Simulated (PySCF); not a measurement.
# Levels of Rf³⁺ from EOM-EA-GCCSD

Reference: closed-shell Rf⁴⁺, [Rn] 5f14; one electron is added. Calculated with PySCF 2.14, two-component X2C-1e with screened spin-orbit coupling, dyall-v2z with one added diffuse shell each of s, p, d, f type (27s24p17d13f, 275 functions); frozen [Xe] 4f14 5d10; the 232 highest virtual spinors dropped; of the others 108 kept and the rest restored at second order. No Breit or QED terms. Binding energies in eV.

```tsv
level	Koopmans	second order	EOM-CCSD
7s1/2	30.479	31.529	31.455
6d3/2	30.031	31.207	31.050
6d5/2	29.082	29.970	29.852
7p1/2	24.499	25.390	25.353
7p3/2	21.640	22.249	22.223
8s1/2	15.659	15.932	15.914
7d3/2	14.828	15.138	15.109
7d5/2	14.501	14.777	14.754
```

Electric-dipole lines between these computed levels:

```csv
lower,upper,ΔE (eV),vacuum wavelength (nm)
7s1/2,7p1/2,6.102,203.2
7s1/2,7p3/2,9.233,134.3
6d3/2,7p1/2,5.697,217.6
6d3/2,7p3/2,8.828,140.5
6d5/2,7p3/2,7.630,162.5
7p1/2,8s1/2,9.439,131.4
7p1/2,7d3/2,10.244,121.0
7p3/2,8s1/2,6.309,196.5
7p3/2,7d3/2,7.114,174.3
7p3/2,7d5/2,7.469,166.0
```

Quantum defects δ = n − Z_c √(13.6057 eV / E) with Z_c = 4: 7s1/2 4.369, 6d3/2 3.352, 6d5/2 3.300, 7p1/2 4.070, 7p3/2 3.870, 8s1/2 4.301, 7d3/2 3.204, 7d5/2 3.159.

For comparison, the ionisation energy of Rf³⁺ is 31.87 ± 0.04 eV (theoretical estimate listed by NIST; NIST Atomic Spectra Database, ionization energies).

The highest levels are limited by the diffuse functions of the basis.

Run time: the PySCF run behind this took 97 s of wall time on 8 threads of Intel Xeon Platinum 8259CL. The host was shared with other jobs. Work shared with other runs, such as the integrals, isn't counted.
